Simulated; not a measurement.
A structure relaxed at r2SCAN-D4/def2-SVP, charge 0, singlet:

```
atom    x (Å)    y (Å)    z (Å)
  W1   1.3268  -0.8254  -0.6324
  O2   2.8042  -1.4909  -1.1980
  O3  -0.0381  -1.7857  -1.0569
  S4   1.0425   1.2639  -1.6382
  C5  -0.7827   1.4699  -1.5392
  H6  -1.2884   0.6207  -2.0188
  H7  -1.0191   2.3971  -2.0780
  H8  -1.1163   1.5700  -0.4976
  S9   1.4437  -0.7448   1.6993
 C10  -0.3343  -0.6329   2.1562
 H11  -0.7157   0.3827   1.9821
 H12  -0.3954  -0.8579   3.2296
 H13  -0.9272  -1.3665   1.5919
```

Q: Give its formula, name or SMILES.

A: WO2(SMe)2 (C2H6O2S2W).

Q: Summarise the bond lengths by kind (pairs closer than 1.2 times the sum of covalent radii, bridged metal pairs left out).

A: 2 × O–W 1.72 Å; 2 × C–S 1.84 Å; 2 × S–W 2.34 Å; 6 × C–H 1.10 Å. The metal has 4 neighbours: O 1.72 Å, O 1.72 Å, S 2.34 Å, S 2.34 Å.

In the def2 sets W takes a core potential; there is no spin–orbit coupling.

The r2SCAN-D4/def2-SVP relaxation behind this (13 atoms in its input) took 2.9 min (wall time) on 2 threads of AMD EPYC 7R13. Launch command: `dft run in.yaml --threads 2 --pin off --events-out ev --progress --plain --max-ram 32768MiB --backend cpu`. The host was shared, and the program was a development build.
